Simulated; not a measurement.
`OB(S)[SiH2]Cl` + `BN(C)[SiH3]` → `CN([SiH3])[SiH2]Cl` + `BB(O)S`  (redistribution)

Gas-phase electronic energies from the program, PBE0-D4/def2-TZVP geometries. CCSD(T)/CBS is the MP2 limit (def2-TZVPP, def2-QZVPP) plus CCSD(T) − MP2 in def2-TZVPP, frozen cores. Functionals use def2-TZVPP. One conformer a species, not always the lowest.

CCSD(T)/CBS gives +78.2 kJ/mol.

Q: Another level gave +84.4 kJ/mol. Which?
A. PBE0-D4/def2-TZVPP
B. HF/def2-TZVPP
C. PBE-D4/def2-TZVPP
D. CCSD/def2-TZVPP

A: A. PBE0-D4 84.4, CCSD/def2-TZVPP 76.3, PBE-D4 90.8, HF/def2-TZVPP 62.6 kJ/mol.

Largest T1 diagnostic among the species: 0.014.

In def2-TZVPP, CCSD(T) changes the Hartree–Fock value by +17.4 kJ/mol (the triples alone add +3.6 kJ/mol) and MP2 changes it by +15.7 kJ/mol. From PBE to PBE0 (25 % exact exchange), in def2-TZVPP and without D4, ΔE moves by −6.5 kJ/mol.

CCSD(T)/CBS has its own doubt, a few kJ/mol and more with outer-core shells, so smaller differences from it don't rank the levels.

Wall times of runs on species here: PBE0-D4/def2-TZVP vibrational analysis (3 runs), 87 s to 3.8 min each. They ran on 2 to 4 threads of AMD EPYC 9R45 or Arm Neoverse V2 (where recorded). Some shared hosts; development build.
